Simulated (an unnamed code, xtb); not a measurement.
One start, two levels: C3H8Ga2, drawn as [CH2]1[CH2][GaH][CH2][GaH]1.

```xyz
13

C      1.1627    -0.2648     0.7304
C      0.2827    -1.3999     0.2879
Ga    -1.5201    -0.5024     0.1682
C     -1.1692     1.2195    -0.7008
Ga     0.9249     0.9827    -0.8297
H      0.8132     0.2412     1.6401
H      2.2222    -0.5183     0.7434
H      0.2716    -2.2596     0.9680
H      0.5449    -1.6444    -0.7566
H     -2.4715    -0.5698     1.5549
H     -1.5151     1.3538    -1.7338
H     -1.3043     2.1178    -0.0679
H      1.7578     1.2442    -2.0043
```
Charge 0, spin multiplicity 1.

With GFN2-xTB as run in xtb the first stationary point (minimum) lies 19.3 kcal/mol below the start; the intended bonds are there; point group C1 (very nearly C2).

Problem. What does PBE0/def2-TZVP, restricted as run in the unnamed code give from the same start?

Solution. The same connectivity: the first stationary point (minimum) lies 22.4 kcal/mol below the start; the intended bonds are there; point group C1.
Bond lengths (Å): C1–C2 1.540, C1–Ga5 1.997, C1–H6 1.099, C1–H7 1.093, C2–Ga3 1.997, C2–H8 1.095, C2–H9 1.099, Ga3–C4 1.976, Ga3–H10 1.573, C4–Ga5 1.974, C4–H11 1.089, C4–H12 1.103, Ga5–H13 1.573; angles (°): C2–C1–Ga5 109.3, C2–C1–H6 109.9, C2–C1–H7 112.7, Ga5–C1–H6 105.0, Ga5–C1–H7 114.0, H6–C1–H7 105.6, C1–C2–Ga3 110.8, C1–C2–H8 112.9, C1–C2–H9 110.0, Ga3–C2–H8 113.3, Ga3–C2–H9 104.4, H8–C2–H9 104.8, C2–Ga3–C4 105.8, C2–Ga3–H10 126.3 (the first ones only).  Bonds are judged by distance (1.2 times the sum of covalent radii, 1.32 for bridging hydrogen, 1.5 where pieces are held stiffly; atoms across a flat four-ring of two O, N, S or halogen bridges, and doubly bridged s-block atoms, are not joined).
